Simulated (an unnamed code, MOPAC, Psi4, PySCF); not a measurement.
Species: C3H9BO, charge 0, multiplicity 1. SMILES: COB(C)C
Geometry: optimised at B3LYP-D3(BJ)/def2-TZVP (unnamed code).

Quantity: size of the dipole moment, in D. Conventions: non-relativistic; 6-311+G** with 5d; no dispersion term unless named; spin-orbit terms left out; 6-31G* and kin with 6d, 5d where marked. Ab initio and DFT rows: single points at B3LYP-D3(BJ) geometries (unnamed code). Semi-empirical rows: dipoles at the shared geometry.

```csv
level,program,size of the dipole moment (D)
PM6,MOPAC,1.70
MNDO,MOPAC,1.38
PBE/3-21G,unnamed code,1.72
PBE/6-31G*,unnamed code,1.40
PBE/def2-SVP,unnamed code,1.47
BP86/def2-SVP,PySCF,1.48
BP86/6-31G* (5d),PySCF,1.41
B3LYP/6-31G*,unnamed code,1.45
B3LYP/6-311+G**,unnamed code,1.50
wB97X-D/6-311+G**,Psi4,1.52
```

No value to compare with is used here. The 10 habitual levels span 1.38 (MNDO) to 1.72 D (PBE/3-21G).

The levels are drawn from those run, B3LYP/6-31G* more often than the rest, none by its result; left out are runs that failed, that the program found above a lower state of the same kind, or whose <S^2> lies over 0.5 above the pure value.
